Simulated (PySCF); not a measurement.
The aim was a calculation of ClSe (SMILES Cl[Se]), doublet, geometry from GFN2-xTB (the spin is typed, not shown lowest) with WB97X/aug-cc-pVDZ in PySCF.

Here is a job for PySCF.
```python
from pyscf import gto, scf, dft

mol = gto.Mole()
mol.atom = '''
    Se   -0.000000   -0.000000   -0.703504
    Cl    0.000000    0.000000    1.407008
'''
mol.basis = 'aug-cc-pvdz'
mol.charge = 0
mol.spin = 1
mol.verbose = 3
mol.build()

mf = dft.UKS(mol)
mf.xc = 'wb97x'
mf.omega = 0
mf.kernel()
```

What the program printed (banner, timings and long lists left out):

```
converged SCF energy = -2950.57009108952  <S^2> = 0.77824662  2S+1 = 2.0280499
```

Task: Why isn't this the intended calculation, and what should change?

Result: mf.omega = 0 was set on a range-separated functional. The run ends without an error, but with the wrong result: -2950.57009 Eh against -2861.73402 Eh for the correct input (-88.84 Eh). Signs: <S^2> 0.78 in place of 0.75. Mend: drop the line.
```diff
 mf.xc = 'wb97x'
-mf.omega = 0
 mf.kernel()
```
